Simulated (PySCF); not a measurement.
Peak assignment

Mapped SMILES: `[CH2:1]=[CH:2][O:3]/[C:4]([SiH3:5])=[CH:6]/[CH3:7]`. Each H is labelled by its parent atom. Ha(C1) is cis to O3; Hb(C1) is trans to O3.

Method: PBE0/pcSseg-1 with gauge-including orbitals, structure optimised with GFN2-xTB, in PySCF 2.14.0 with density-fitted response routines (no solvent, non-relativistic Hamiltonian, one computed conformer, rapidly exchanging positions averaged).

Scale: ¹³C (σref 186.93) and ¹H (σref 31.72) against TMS (reference shieldings calculated alike).

Problem. Assign these signals to the numbered atoms. ¹³C{¹H} NMR (computed): δ 159.0 (C), 155.8 (CH), 121.9 (CH), 98.3 (CH2), 18.1 (CH3).

Solution. 
| δ (ppm) | atoms | environment | reason |
| --- | --- | --- | --- |
| 159.0 | C4 | alkene carbon bearing oxygen | an sp2 carbon further deshielded by the attached heteroatom |
| 155.8 | C2 | alkene carbon bearing oxygen | – |
| 121.9 | C6 | β carbon of an enol-ether or enamine type C=C | – |
| 98.3 | C1 | β carbon of an enol-ether or enamine type C=C | the O or N lone pair pushes π density onto this β carbon and shields it |
| 18.1 | C7 | allylic methyl carbon | aliphatic region, no heteroatom directly attached |

Problem. Assign these signals to the numbered atoms. ¹H NMR (400 MHz, computed): δ 6.54 (m, 1H), 5.63 (q, 1H), 4.89 (m, 1H), 4.50 (m, 1H), 4.27 (s, 3H), 1.84 (d, 3H).

Solution. 
| δ (ppm) | atoms | environment | reason |
| --- | --- | --- | --- |
| 6.54 | H(C2) | hydrogen on an alkene carbon bearing oxygen | olefinic region |
| 5.63 | H(C6) | hydrogen on a β carbon of an enol-ether or enamine type C=C | attached to an sp2 carbon and in the plane of the double bond |
| 4.89 | Ha(C1) | hydrogen on a β carbon of an enol-ether or enamine type C=C | – |
| 4.50 | Hb(C1) | hydrogen on a β carbon of an enol-ether or enamine type C=C | – |
| 4.27 | H(Si5) | hydrogen on a silicon bonded to C | – |
| 1.84 | H(C7) | hydrogen on an allylic methyl carbon | allylic position |

Shifts are as computed. Against solution values, carbons near 30 ppm lie about +3 ppm off and those near 130 ppm about +5 ppm. Of 1211 compounds with measured shifts, 218 miss one by over three times the rms of a fit or turn the order of signals round; such compounds aren't used in these exercises. No couplings were computed; multiplicities are counted from neighbouring protons, with m where these are inequivalent, close in shift, in a saturated or five-membered ring or joined by F or P, and br s for small geminal =CH2 splittings.

The PBE0/pcSseg-1 NMR shielding run behind this (17 atoms in its input) took 24 s of wall time on one thread of Arm Neoverse V1, with a peak memory of 0.8 GiB. The host was shared with other jobs.
